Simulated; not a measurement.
CH2BNOS (`SB1N=CO1`), 7 atoms. Total charge 0; spin multiplicity 1. All runs use 2 threads of an Arm Neoverse V1 on a shared host. Correlated methods freeze the cores.

(1) How many basis functions does each run have, and how long does it take? RKS PBE0-D4/def2-SVP energy; RKS PBE0-D4/def2-QZVPP energy; RHF-CCSD(T)/def2-TZVPP energy; RKS r2SCAN0-D4/def2-TZVPP energy; RKS HSE06 (plane-wave form)-D4/def2-TZVPP energy; RKS ωB97M-V/def2-SVP energy; RKS B3LYP-D4/def2-TZVPP energy and forces; direct RPA on PBE orbitals/def2-TZVPP energy; RKS PBE0-D4/def2-TZVP frequencies; RKS PBE0-D4/def2-TZVP relaxation (8 steps); RHF-CCSD(T)/def2-SVP energy; RKS ωB97M-V/def2-QZVPP energy. (An estimate is asked.)

Answers

(1) The calculation gave: Other jobs shared the machine, so times are rough.

```json
{"level": "RKS PBE0-D4/def2-SVP", "job": "energy", "functions": "84", "wall time": "1.2 s", "peak host memory (GiB)": "0.37"}
{"level": "RHF-CCSD(T)/def2-SVP", "job": "energy", "functions": "84", "wall time": "3.4 s", "peak host memory (GiB)": "0.37"}
{"level": "RKS HSE06 (plane-wave form)-D4/def2-TZVPP", "job": "energy", "functions": "194", "wall time": "3.4 s", "peak host memory (GiB)": "0.39"}
{"level": "RKS B3LYP-D4/def2-TZVPP", "job": "energy and forces", "functions": "194", "wall time": "4.2 s", "peak host memory (GiB)": "0.4"}
{"level": "RKS r2SCAN0-D4/def2-TZVPP", "job": "energy", "functions": "194", "wall time": "5.5 s", "peak host memory (GiB)": "0.39"}
{"level": "RKS ωB97M-V/def2-SVP", "job": "energy", "functions": "84", "wall time": "6 s", "peak host memory (GiB)": "0.37"}
{"level": "direct RPA on PBE orbitals/def2-TZVPP", "job": "energy", "functions": "194", "wall time": "6 s", "peak host memory (GiB)": "0.41"}
{"level": "RKS PBE0-D4/def2-QZVPP", "job": "energy", "functions": "358", "wall time": "7.5 s", "peak host memory (GiB)": "0.92"}
{"level": "RKS ωB97M-V/def2-QZVPP", "job": "energy", "functions": "358", "wall time": "17 s", "peak host memory (GiB)": "1.1"}
{"level": "RKS PBE0-D4/def2-TZVP", "job": "relaxation (8 steps)", "functions": "173", "wall time": "35 s", "peak host memory (GiB)": "0.36"}
{"level": "RHF-CCSD(T)/def2-TZVPP", "job": "energy", "functions": "194", "wall time": "74 s", "peak host memory (GiB)": "2.3"}
{"level": "RKS PBE0-D4/def2-TZVP", "job": "frequencies", "functions": "173", "wall time": "110 s", "peak host memory (GiB)": "0.38"}
```

B3LYP here is the variant with VWN-RPA as its local correlation; programs differ in this.
